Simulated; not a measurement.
The numbers below are computed, except where a source is named.
Species: the thorium ion Th+. Configuration: [Hg] 6p4 6d3 7s2 (not the ground configuration).

Code: a radial shooting solver on a logarithmic mesh with Libxc functionals. Model: Dirac Kohn-Sham, PBEsol, spin-unpolarised, spherical densities, finite nucleus; open shells are shared between the two j in proportion to 2j + 1; Fermi nuclear charge, rms radius 5.7848 fm.

Energy parts (eV):
part                       energy
total                  -721472.72
kinetic                 872343.00
electron-nucleus      -1850524.02
Hartree                 269011.53
exchange-correlation    -12303.23

Orbitals (lengths in bohr, moments of r in powers of bohr; <r^-3> diverges for s and p1/2; r(90%) holds 90 % of the orbital's charge):
orbital     occ.  eigenvalue (eV)      <r^2>  <r^-3>  r(90%)  small-component weight
1s1/2          2        -109642.6  0.0002789       -  0.0261                1.21e-01
2s1/2          2        -20322.53   0.004122       -  0.0924                2.84e-02
2p1/2          2        -19602.65   0.002850       -  0.0801                2.85e-02
2p3/2          4        -16171.83   0.004018   32610  0.0933                2.43e-02
3s1/2          2        -5102.232    0.02666       -   0.225                9.70e-03
3p1/2          2        -4770.825    0.02398       -   0.216                9.67e-03
3p3/2          4        -3985.158    0.03014    8010   0.241                8.43e-03
3d3/2          4        -3448.565    0.02268    1422   0.216                8.33e-03
3d5/2          6        -3287.248    0.02433    1108   0.223                8.01e-03
4s1/2          2        -1291.863     0.1244       -   0.475                3.49e-03
4p1/2          2        -1142.839     0.1243       -   0.479                3.39e-03
4p3/2          4        -940.2460     0.1526    2085   0.530                2.91e-03
4d3/2          4        -699.6108     0.1531   345.2   0.540                2.71e-03
4d5/2          6        -662.1212     0.1622   262.0   0.556                2.59e-03
4f5/2          6        -346.3988     0.1588   63.50   0.572                2.25e-03
4f7/2          8        -336.8396     0.1635   59.59   0.580                2.20e-03
5s1/2          2        -294.4978     0.5448       -   0.986                1.09e-03
5p1/2          2        -237.5741     0.5956       -    1.04                1.00e-03
5p3/2          4        -190.9948     0.7310   477.8    1.15                8.43e-04
5d3/2          4        -107.2489     0.9420   64.48    1.33                6.60e-04
5d5/2          6        -100.3632      1.000   48.36    1.37                6.26e-04
6s1/2          2         -56.9498      2.559       -    2.14                2.79e-04
6p1/2    1.33333         -40.0237      3.156       -    2.40                2.28e-04
6p3/2    2.66667         -31.5577      3.973   85.09    2.69                1.83e-04
6d3/2        1.2         -11.6965      7.801   7.212    3.88                9.52e-05
7s1/2          2         -11.0054      13.97       -    5.03                5.50e-05
6d5/2        1.8         -10.9381      8.400   5.298    4.03                8.84e-05
7p1/2          0          -7.2071      19.84       -    6.05                3.89e-05
7p3/2          0          -5.9917      24.89   12.33    6.77                3.17e-05

The highest occupied level is 6d5/2 at -10.938 eV. Summed over all electrons, <r^2> = 92.75 bohr^2, which gives a Langevin (diamagnetic) susceptibility term of -73.5 x 10^-6 cm^3/mol. The electron density at the nucleus is 5.21e+06 e/bohr^3. The density falls to 0.001 e/bohr^3 at r = 5.08 bohr.

The run behind this needed 0.18 s on one thread (processor not recorded).
